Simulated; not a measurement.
Geometry optimisation, DFT PBE-D3(BJ), scalar-relativistic, plane waves, PAW.

Input file:

```yaml
accuracy: low
crystal:
  lattice:
    - [6.265827, 0.0, 0.0]
    - [0.0, 6.265827, 0.0]
    - [0.0, 0.0, 6.265827]
  atoms:
    - { symbol: O, position: [0.8559402, 0.2243352, 0.1699447] }
    - { symbol: H, position: [0.7356448, 0.1591963, 0.2419211] }
    - { symbol: H, position: [0.9787811, 0.1730423, 0.2485183] }
    - { symbol: O, position: [0.4446189, 0.44397, 0.5223316] }
    - { symbol: H, position: [0.5078127, 0.3598754, 0.4090651] }
    - { symbol: H, position: [0.3781043, 0.3389612, 0.6142207] }
    - { symbol: O, position: [0.2933438, 0.8179956, 0.4270748] }
    - { symbol: H, position: [0.3538484, 0.7885277, 0.5662347] }
    - { symbol: H, position: [0.3976696, 0.9100066, 0.3596602] }
    - { symbol: O, position: [0.8253147, 0.7334175, 0.492121] }
    - { symbol: H, position: [0.7270035, 0.6598773, 0.5860434] }
    - { symbol: H, position: [0.9647648, 0.6967674, 0.5478442] }
    - { symbol: O, position: [0.2499687, 0.4951604, 0.2090137] }
    - { symbol: H, position: [0.2379753, 0.631531, 0.1372232] }
    - { symbol: H, position: [0.2801806, 0.3953568, 0.0949034] }
    - { symbol: O, position: [0.3436424, 0.946109, 0.9325951] }
    - { symbol: H, position: [0.410279, 1.0566295, 0.8475103] }
    - { symbol: H, position: [0.393233, 0.8145092, 0.8684317] }
    - { symbol: C, position: [0.8356214, 0.2214647, 0.7636419] }
    - { symbol: O, position: [0.7000837, 0.351341, 0.7757517] }
    - { symbol: O, position: [0.9711591, 0.0915884, 0.7515321] }
basis:
  ecutwfc: 420.0
kpoints:
  mp_grid: { grid: [1, 1, 1] }
hamiltonian:
  xc: pbe
  dispersion: d3bj
scf:
  occupations: { method: fermi_dirac, width: 0.02 }
  lower_state_search: "off"
relax:
  f_tol: 0.3
  max_steps: 15
  adjacent_minimum: "off"
```

Launched with:

```bash
$ dft run input.yaml --threads 1 --pin off --max-ram 3072MiB --backend cpu --events-out ev --progress --plain --runs-dir out
```

Problem. Where does it end, and by what steps?

Solution. It did not converge within its limit. Limits of this set-up: coarse k mesh, low accuracy level. After 14 steps the energy has fallen by 3.697 eV; H6 moved furthest, 1.33 Å.

```csv
step,energy less start (eV),largest force component (eV/Å),accepted
0,0.0000,1.602,yes
1,-0.8085,1.258,yes
2,-1.3222,3.487,yes
3,-1.9321,1.897,yes
4,-2.3138,1.094,yes
5,-2.5704,0.787,yes
6,-2.7831,0.768,yes
7,-2.9425,1.370,yes
8,-3.1421,0.671,yes
9,-3.2474,0.416,yes
10,-3.3475,0.340,yes
11,-3.4136,1.286,yes
12,-3.5210,0.784,yes
13,-3.6170,0.468,yes
14,-3.6966,0.444,yes
```

```xyz
21
Lattice="6.2658 0.0000 0.0000 0.0000 6.2658 0.0000 0.0000 0.0000 6.2658" Properties=species:S:1:pos:R:3
O 4.858 1.046 1.960
H 4.765 0.271 2.571
H 5.776 1.338 2.079
O 3.090 3.265 2.862
H 2.767 3.043 1.942
H 3.485 2.440 3.203
O 1.219 5.268 3.069
H 1.797 4.461 3.086
H 1.339 5.607 2.161
O 4.819 5.142 3.790
H 4.334 4.418 3.317
H 5.783 5.003 3.623
O 1.769 3.054 0.575
H 2.114 3.828 0.049
H 1.956 2.282 0.013
O 2.710 5.300 5.630
H 2.113 5.632 4.929
H 3.578 5.209 5.185
C 5.392 1.410 5.401
O 4.371 1.969 5.250
O 6.433 0.877 5.509
```

Time of the run: 23 s on 1 thread of Arm Neoverse V2, on a shared host, peak memory 0.33 GiB.
